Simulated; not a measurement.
Species: Fr II. Configuration: [Rn]. All-electron calculation, non-relativistic Kohn-Sham, exchange-only PBE, spin-polarised, spherical densities, point nucleus; relativity is left out, which matters for an element this heavy. Program: a radial shooting solver on a logarithmic mesh with Libxc functionals.

Normalised radial functions P(r) = r R(r), r in bohr:

```
   r/bohr * 6p (the largest magnitude, 0.741, reaches the edge; | marks zero)
 0.001654                             *
 0.002224                             *
 0.003014                             *
 0.004052                             *
 0.005491                             *
 0.007383                             |*
  0.01001                             |*
  0.01356                             | *
  0.01823                             |  *
  0.02471                             |   *
  0.03322                             |    *
  0.04502                             |   *
  0.06102                             | *
  0.08204                           * |
   0.1112                       *     |
   0.1495                        *    |
   0.2026                             |*
   0.2746                             |       *
   0.3691                             |      *
   0.5003                        *    |
   0.6726               *             |
   0.9116                     *       |
    1.226                             |         *
    1.661                             |                        *
    2.251                             |                          *
    3.027                             |                 *
    4.102                             |       *
    5.515                             | *
    7.474                             *
```

6p: eigenvalue -16.259 eV, 4 radial nodes at r = 0.0700, 0.195, 0.450, 1.05 bohr, <r> = 2.31 bohr, 90 % of the charge inside 3.38 bohr.

Time and hardware: the run behind this took 0.44 s (wall time) on one thread of Arm Neoverse N1. The host was shared with other jobs, which can slow a run.
